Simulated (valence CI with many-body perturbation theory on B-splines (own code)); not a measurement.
# No XXX: E2, M1 decay

Calculated by relativistic CI+MBPT: five valence electrons over a frozen Dirac-Fock core [Xe] 4f14, radial functions for each j: 7 s, 7 p, 8 d, 6 f, 4 g, 1 h, with the one-electron correlation potential Σ1, the two-electron term Σ2, the three-electron term Σ3, Breit, model QED; selected CI, second order for the rest (own B-spline code, finite nucleus).

The last digits are not significant, and no measured levels were compared; by estimate large intervals hold to a few tenths of a per cent, small ones and those within an open d or f shell to about a per cent. Only levels of the ground parity were solved; by the run's estimate the other parity begins above the list, which can be wrong where configurations are misplaced.

Lines 1 to 50 of 120 in falling wavelength, among levels below 729960 cm⁻¹, chosen from the decays that carry over 1 % of a level's rate. Wavelengths and rates use the calculated energies. Electric multipoles are in the length gauge, E1 and E2 with the static RPA response of the core. S is in atomic units (e²a₀⁴ for E2 and M2, e²a₀⁶ for E3), for M1 in squared Bohr magnetons. Weak lines are less certain than strong ones. Lines between different terms over intervals too small for the method are left out, as are lines whose strength nearly cancels. The highest levels of a list are the least certain.

Levels are named by their leading jj configuration (3d3/2^4 stands for four electrons in 3d with j = 3/2), which in mixed levels can hold well under half, so a name can repeat and another be missing. Letters in brackets count levels of one name in rising energy.

```csv
λ vac (nm),Upper,Lower,Type,A (s⁻¹),S (a.u.)
1572,(5d3/2^3 5d5/2^2) J=11/2,(5d3/2^3 5d5/2^2) J=7/2 [a],E2,4.40e-07,4.52e-03
1099,(5d3/2^3 5d5/2^2) J=9/2,(5d3/2^3 5d5/2^2) J=11/2,M1,5.78e+00,2.85e+00
646.8,(5d3/2^3 5d5/2^2) J=9/2,(5d3/2^3 5d5/2^2) J=7/2 [a],M1,3.36e+01,3.38e+00
520.2,(5d3/2^3 5d5/2^2) J=5/2 [b],(5d3/2^3 5d5/2^2) J=3/2 [a],M1,4.93e+01,1.54e+00
378.8,(5d3/2^3 5d5/2^2) J=1/2,(5d3/2^3 5d5/2^2) J=3/2 [a],M1,3.73e+02,1.50e+00
315.5,(5d3/2^3 5d5/2^2) J=7/2 [b],(5d3/2^3 5d5/2^2) J=7/2 [a],M1,5.66e+01,5.27e-01
252.1,(5d3/2^2 5d5/2^3) J=9/2 [c],(5d3/2^2 5d5/2^3) J=9/2 [b],M1,3.67e+02,2.18e+00
218.9,(5d3/2^3 5d5/2^2) J=3/2 [b],(5d3/2^3 5d5/2^2) J=5/2 [b],M1,1.59e+02,2.47e-01
208.9,(5d3/2^3 5d5/2^2) J=5/2 [b],(5d3/2^3 5d5/2^2) J=5/2 [a],M1,7.51e+02,1.52e+00
162.6,(5d3/2^2 5d5/2^3) J=3/2 [c],(5d3/2^2 5d5/2^3) J=5/2 [c],M1,8.30e+02,5.30e-01
154.1,(5d3/2^3 5d5/2^2) J=3/2 [b],(5d3/2^3 5d5/2^2) J=3/2 [a],M1,4.81e+02,2.61e-01
109.2,(5d3/2^2 5d5/2^3) J=5/2 [d],(5d3/2^2 5d5/2^3) J=5/2 [b],M1,1.51e+03,4.37e-01
106.9,(5d3/2^3 5d5/2^2) J=3/2 [b],(5d3/2^3 5d5/2^2) J=5/2 [a],M1,3.75e+02,6.78e-02
96.12,(5d3/2^2 5d5/2^3) J=1/2 [a],(5d3/2^3 5d5/2^2) J=3/2 [b],M1,7.37e+03,4.85e-01
91.17,(5d3/2^2 5d5/2^3) J=3/2 [a],(5d3/2^3 5d5/2^2) J=3/2 [b],M1,3.72e+03,4.18e-01
89.87,(5d3/2^2 5d5/2^3) J=5/2 [b],(5d3/2^3 5d5/2^2) J=3/2 [b],M1,4.40e+03,7.10e-01
89.01,(5d3/2^2 5d5/2^3) J=5/2 [d],(5d3/2^2 5d5/2^3) J=7/2 [a],M1,1.71e+03,2.69e-01
76.06,(5d3/2^2 5d5/2^3) J=5/2 [c],(5d3/2^3 5d5/2^2) J=3/2 [b],M1,2.40e+04,2.35e+00
74.69,(5d3/2^2 5d5/2^3) J=9/2 [a],(5d3/2^3 5d5/2^2) J=7/2 [b],M1,9.75e+03,1.51e+00
73.41,(5d3/2^2 5d5/2^3) J=7/2 [a],(5d3/2^3 5d5/2^2) J=5/2 [b],M1,1.70e+04,2.00e+00
73.31,(5d3/2^2 5d5/2^3) J=5/2 [a],(5d3/2^3 5d5/2^2) J=3/2 [a],M1,4.19e+03,3.67e-01
71.66,(5d3/2^2 5d5/2^3) J=5/2 [a],(5d3/2^3 5d5/2^2) J=7/2 [a],M1,1.21e+04,9.90e-01
71.26,(5d3/2 5d5/2^4) J=3/2 [a],(5d3/2^2 5d5/2^3) J=1/2 [b],M1,3.78e+03,2.03e-01
70.71,(5d3/2^3 5d5/2^2) J=5/2 [a],(5d3/2^4 5d5/2) J=5/2,M1,9.18e+04,7.22e+00
70.16,(5d3/2^2 5d5/2^3) J=1/2 [a],(5d3/2^3 5d5/2^2) J=1/2,M1,3.71e+04,9.50e-01
69.87,(5d3/2^2 5d5/2^3) J=7/2 [a],(5d3/2^3 5d5/2^2) J=9/2,M1,2.40e+04,2.43e+00
69.02,(5d3/2^2 5d5/2^3) J=1/2 [b],(5d3/2^3 5d5/2^2) J=3/2 [b],M1,2.78e+03,6.77e-02
67.85,(5d3/2^2 5d5/2^3) J=11/2,(5d3/2^3 5d5/2^2) J=9/2,M1,1.06e+04,1.48e+00
67.74,(5d3/2^2 5d5/2^3) J=5/2 [b],(5d3/2^3 5d5/2^2) J=7/2 [b],M1,1.14e+04,7.86e-01
67.48,(5d3/2^2 5d5/2^3) J=3/2 [a],(5d3/2^3 5d5/2^2) J=1/2,M1,8.76e+03,3.99e-01
67.19,(5d3/2 5d5/2^4) J=7/2 [a],(5d3/2^2 5d5/2^3) J=5/2 [c],M1,1.78e+04,1.60e+00
66.61,(5d3/2^2 5d5/2^3) J=9/2 [a],(5d3/2^3 5d5/2^2) J=9/2,M1,8.66e+02,9.49e-02
66.37,(5d3/2 5d5/2^4) J=5/2 [a],(5d3/2^2 5d5/2^3) J=3/2 [a],M1,2.10e+04,1.37e+00
66.09,(5d3/2 5d5/2^4) J=9/2,(5d3/2^2 5d5/2^3) J=7/2 [c],M1,1.43e+04,1.53e+00
65.05,(5d3/2 5d5/2^4) J=3/2 [a],(5d3/2^2 5d5/2^3) J=5/2 [c],M1,1.90e+04,7.76e-01
64.63,(5d3/2 5d5/2^4) J=7/2 [a],(5d3/2^2 5d5/2^3) J=9/2 [b],M1,1.61e+04,1.29e+00
64.36,(5d3/2^2 5d5/2^3) J=3/2 [a],(5d3/2^3 5d5/2^2) J=5/2 [b],M1,3.21e+04,1.27e+00
63.91,(5d3/2^2 5d5/2^3) J=11/2,(5d3/2^3 5d5/2^2) J=11/2,M1,6.19e+04,7.19e+00
63.71,(5d3/2^2 5d5/2^3) J=5/2 [b],(5d3/2^3 5d5/2^2) J=5/2 [b],M1,3.74e+04,2.15e+00
63.06,(5d3/2^2 5d5/2^3) J=7/2 [a],(5d3/2^3 5d5/2^2) J=7/2 [a],M1,3.91e+04,2.90e+00
62.81,(5d3/2^2 5d5/2^3) J=9/2 [a],(5d3/2^3 5d5/2^2) J=11/2,M1,2.40e+04,2.20e+00
62.38,(5d3/2 5d5/2^4) J=5/2 [b],(5d3/2^2 5d5/2^3) J=7/2 [c],M1,9.91e+03,5.35e-01
61.95,(5d3/2 5d5/2^4) J=11/2,(5d3/2^2 5d5/2^3) J=9/2 [b],M1,1.45e+04,1.53e+00
61.76,(5d3/2^2 5d5/2^3) J=9/2 [b],(5d3/2^3 5d5/2^2) J=7/2 [b],M1,1.09e+04,9.51e-01
60.59,(5d3/2^2 5d5/2^3) J=5/2 [a],(5d3/2^3 5d5/2^2) J=5/2 [a],M1,1.74e+05,8.62e+00
60.45,(5d3/2^2 5d5/2^3) J=7/2 [b],(5d3/2^3 5d5/2^2) J=7/2 [b],M1,1.25e+04,8.19e-01
60.39,(5d3/2^2 5d5/2^3) J=9/2 [a],(5d3/2^3 5d5/2^2) J=7/2 [a],M1,3.75e+04,3.06e+00
59.91,(5d3/2^3 5d5/2^2) J=7/2 [a],(5d3/2^4 5d5/2) J=5/2,M1,4.46e+04,2.84e+00
59.59,(5d3/2^2 5d5/2^3) J=5/2 [c],(5d3/2^3 5d5/2^2) J=7/2 [b],M1,3.63e+04,1.71e+00
59.19,(5d3/2^2 5d5/2^3) J=1/2 [a],(5d3/2^3 5d5/2^2) J=3/2 [a],M1,8.99e+04,1.38e+00
```

Timing: the run behind this took 5.7 min (wall time) on one thread of Arm Neoverse V1. The host was shared with other jobs, which can slow a run.
